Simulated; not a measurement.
Ideal-gas functions of CH₂Cl₂OSi, SMILES `ClC1(Cl)O[SiH2]1` at 400 K and 1 bar, from a frequency run at PBE0-D4/def2-TZVP.

Molar mass 129.02 g/mol, point group Cs (symmetry number 1), electronic degeneracy 1, moments of inertia 175.818, 207.768, 336.095 u Å². Harmonic wavenumbers (cm⁻¹, unscaled): 167, 252, 337, 359, 474, 489, 634, 653, 762, 824, 941, 953, 1110, 2271, 2299.

Use S(trans) = R[1.5 ln M + 2.5 ln T − 1.1517]; rotational temperatures θ = 24.2544 K / I; S(rot) = R[ln(√π/σ · √(T³/θAθBθC)) + 1.5]; for each mode x = 1.438777 ν̃/T, S = R[x/(eˣ − 1) − ln(1 − e⁻ˣ)] and H = RT x/(eˣ − 1); 1 cm⁻¹ = 0.0119627 kJ/mol; R = 8.31446 J/(mol·K).

**Question.** By hand: the entropy, in J/(mol·K).

**Answer.** Translation 175.6. Rotation: θ = 0.138, 0.1167, 0.0722 K, giving 120.0. Vibration, mode by mode: 12.68, 9.41, 7.21, 6.74, 4.82, 4.61, 3.06, 2.90, 2.13, 1.78, 1.27, 1.23, 0.78, 0.02, 0.02, in all 58.7. Electronic 0.0. Sum 354.3 J/(mol·K).

**Question.** By hand: H − E and G − E in kJ/mol, counted from the electronic energy.

**Answer.** Zero-point energy ½ × 12525 × 0.0119627 = 74.9; thermal vibration 14.2; translation, rotation and pV give 4 RT = 13.3. H − E = 102.4 kJ/mol, and G − E = 102.4 − 400 × 354.3/1000 = -39.3 kJ/mol.

Vibration gives 17 % of the entropy.

Wall-clock times of runs on this molecule (7 atoms): PBE0-D4/def2-TZVP relaxation, 50 s; PBE0-D4/def2-TZVP vibrational analysis, 3.1 min. They ran on 2 threads of Arm Neoverse V1. The hosts were shared with other jobs. The program was a development build.
